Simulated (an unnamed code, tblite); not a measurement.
Forces on Cu(CNMe)(NH2) (C₂H₅CuN₂) at its r2SCAN-D4/def2-SVP geometry. Total charge 0; singlet.

The xTB rows come from tblite.

GFN1-xTB (tblite), largest force 2.29 eV/Å:

```xyz
10
positions Å, forces eV/Å
Cu    1.384   -0.432    0.866    0.717   -0.335    0.515
C    -0.107   -0.043   -0.022   -1.921    0.489   -1.139
N    -1.081    0.244   -0.623    0.729   -0.222    0.462
C    -2.251    0.569   -1.328   -0.501    0.150   -0.318
H    -2.510    1.628   -1.174    0.126   -0.249    0.013
H    -3.094   -0.053   -0.985    0.257    0.118   -0.030
H    -2.105    0.397   -2.406    0.037    0.016    0.273
N     2.876   -0.856    1.775    0.631    0.601   -0.080
H     3.733   -1.118    1.290   -0.177   -0.096    0.467
H     3.154   -0.335    2.606    0.100   -0.472   -0.163
```

GFN2-xTB (tblite), largest force 0.80 eV/Å:

```
Cu -0.142 -0.142 0.021
C -0.622 0.266 -0.432
N 0.187 -0.081 0.140
C 0.119 -0.044 0.069
H 0.177 -0.291 0.034
H 0.316 0.125 -0.019
H 0.073 0.011 0.327
N 0.123 0.445 -0.211
H -0.177 -0.061 0.176
H -0.054 -0.228 -0.105
```

BHLYP-D4/def2-TZVP (unnamed code), largest force 4.93 eV/Å:

```
Cu 0.506 -0.091 0.276
C -4.085 1.173 -2.501
N 3.165 -0.958 1.987
C -0.811 0.231 -0.509
H 0.223 -0.619 -0.036
H 0.566 0.333 -0.143
H -0.014 0.076 0.641
N 1.256 0.037 0.531
H -0.610 0.188 0.346
H -0.197 -0.371 -0.593
```

Wall times with 10 atoms in the input: BHLYP-D4/def2-TZVP single point in the unnamed code, 6 s on 4 threads, on AMD EPYC 7R43. Time covers all that its run computed. The hosts were shared with other jobs. The unnamed code was a development build.
